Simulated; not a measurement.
Starting geometry of a relaxation: LaCl3 (intended: SMILES [Cl][La]([Cl])[Cl]), every atom displaced at random, sigma 0.30 A.

```xyz
4

La     0.3833    -0.3251    -1.1911
Cl    -1.9796    -0.7160     0.3966
Cl     0.0424     2.0662     0.0306
Cl     1.5540    -1.0250     0.7639
```
Charge 0, spin multiplicity 1.

Question: Describe the outcome of relaxing it with PBE0/def2-TZVP with def2 ECPs, restricted.

Answer: After 9 energy evaluations the energy has fallen by 160.2 kJ/mol and the intended bonds are there. The end point (C3v): minimum.

Final geometry:
```xyz
4

La     0.0383    -0.0600    -0.2876
Cl    -2.3325    -1.0838     0.0172
Cl     0.2329     2.5308    -0.3951
Cl     2.0613    -1.3869     0.6655
```

Spin–orbit coupling is left out, which matters for heavy atoms. Bonds are judged by distance (1.2 times the sum of covalent radii, 1.32 for bridging hydrogen, 1.5 where pieces are held stiffly; atoms across a flat four-ring of two O, N, S or halogen bridges, and doubly bridged s-block atoms, are not joined).
